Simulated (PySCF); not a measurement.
NMR data sheet: C9H13P

```yaml
Formula: C9H13P
SMILES: Cc1cccpc1C(C)C
Point_group_of_the_computed_structure: C1
Carbon_signals: 8
Proton_signals: 6
```

Molfile (atoms numbered from 1):
```
C9H13P
     RDKit          3D

 23 23  0  0  0  0  0  0  0  0999 V2000
   -1.0570    1.9112   -0.5833 C   0  0  0  0  0  0  0  0  0  0  0  0
   -1.1432    0.4668   -0.1650 C   0  0  0  0  0  0  0  0  0  0  0  0
   -2.4115   -0.1109   -0.1505 C   0  0  0  0  0  0  0  0  0  0  0  0
   -2.6684   -1.4255    0.1900 C   0  0  0  0  0  0  0  0  0  0  0  0
   -1.6776   -2.3116    0.5511 C   0  0  0  0  0  0  0  0  0  0  0  0
    0.0033   -1.9263    0.6533 P   0  0  0  0  0  0  0  0  0  0  0  0
    0.0027   -0.2384    0.1890 C   0  0  0  0  0  0  0  0  0  0  0  0
    1.3696    0.4129    0.1250 C   0  0  0  0  0  0  0  0  0  0  0  0
    2.0664   -0.0241   -1.1661 C   0  0  0  0  0  0  0  0  0  0  0  0
    2.2264    0.0496    1.3363 C   0  0  0  0  0  0  0  0  0  0  0  0
   -0.3796    2.0336   -1.4268 H   0  0  0  0  0  0  0  0  0  0  0  0
   -0.6967    2.5320    0.2367 H   0  0  0  0  0  0  0  0  0  0  0  0
   -2.0372    2.2789   -0.8778 H   0  0  0  0  0  0  0  0  0  0  0  0
   -3.2516    0.5107   -0.4295 H   0  0  0  0  0  0  0  0  0  0  0  0
   -3.6939   -1.7723    0.1648 H   0  0  0  0  0  0  0  0  0  0  0  0
   -1.9503   -3.3303    0.7983 H   0  0  0  0  0  0  0  0  0  0  0  0
    1.2605    1.4998    0.1086 H   0  0  0  0  0  0  0  0  0  0  0  0
    2.2170   -1.1026   -1.1578 H   0  0  0  0  0  0  0  0  0  0  0  0
    3.0346    0.4628   -1.2621 H   0  0  0  0  0  0  0  0  0  0  0  0
    1.4619    0.2291   -2.0349 H   0  0  0  0  0  0  0  0  0  0  0  0
    3.1712    0.5892    1.3038 H   0  0  0  0  0  0  0  0  0  0  0  0
    2.4388   -1.0177    1.3488 H   0  0  0  0  0  0  0  0  0  0  0  0
    1.7098    0.3100    2.2583 H   0  0  0  0  0  0  0  0  0  0  0  0
  1  2  1  0
  2  3  1  0
  3  4  2  0
  4  5  1  0
  5  6  2  0
  6  7  1  0
  7  8  1  0
  8  9  1  0
  8 10  1  0
  7  2  2  0
  1 11  1  0
  1 12  1  0
  1 13  1  0
  3 14  1  0
  4 15  1  0
  5 16  1  0
  8 17  1  0
  9 18  1  0
  9 19  1  0
  9 20  1  0
 10 21  1  0
 10 22  1  0
 10 23  1  0
M  END
```

Calculated, not measured (PySCF 2.14): geometry from GFN2-xTB, GIAO PBE0/pcSseg-1 shieldings. In vacuum, equivalent nuclei averaged, non-relativistic, one computed conformer.

Scale: $^{1}$H, $^{13}$C vs TMS; $^{31}$P against H3PO4 (reference shieldings calculated alike).

```tsv
carbon	δC, type	δH (multiplicity)	HMBC from (2–3 bonds)	span of the C tensor (ppm)
C1	25.6, CH3	2.61 (s)	H14	40
C2	143.5, C	–	H15, H14, H17, H11/H12/H13	228
C3	137.3, CH	7.55 (m)	H16, H15, H11/H12/H13	199
C4	136.0, CH	7.91 (m)	H16, H14	236
C5	163.2, CH	9.07 (m)	H15, H14	322
C7	194.1, C	–	H16, H14, H17, H11/H12/H13, H18/H19/H20/H21/H22/H23	324
C8	37.0, CH	3.27 (m)	H18/H19/H20/H21/H22/H23	17
C9/C10	30.6, CH3	1.54 (d)	H17, H18/H19/H20/H21/H22/H23	43
```

Other nuclei:
```csv
atoms,nucleus,environment,δ (ppm),σ (ppm)
P6,$^{31}$P,"phosphorus bonded to 2 C, in a 6-membered ring",229.3,89.1
```

δC 194.1, 143.5: substituted aromatic carbon. δC 163.2, 137.3, 136.0: aromatic CH. δC 30.6: methyl carbon; saturated and bonded to C and H only. δC 25.6: methyl carbon on an aromatic ring; aliphatic region, no heteroatom directly attached. δH 9.07, 7.91, 7.55: hydrogen on an aromatic CH; ring-current deshielding.

Splittings by $^{31}$P in the carbon and heteronuclear signals aren't shown, as no couplings were computed. Shifts are as computed. Against solution values, carbons near 30 ppm lie about +3 ppm off and those near 130 ppm about +5 ppm. Of 1211 compounds with measured shifts, 218 miss one by over three times the rms of a fit or turn the order of signals round; such compounds aren't used in these exercises. Experimental scales use liquid or dissolved standards, which lie at an offset from isolated H3PO4. Multiplicities follow the n + 1 count of equivalent neighbours, as no J values were calculated; m marks all less simple cases, F and P coupling included.

Timing: the PBE0/pcSseg-1 NMR shielding run behind this (23 atoms in its input) took 49 s (wall time) on one thread of Arm Neoverse V2, with a peak memory of 1.1 GiB. The host was shared with other jobs.
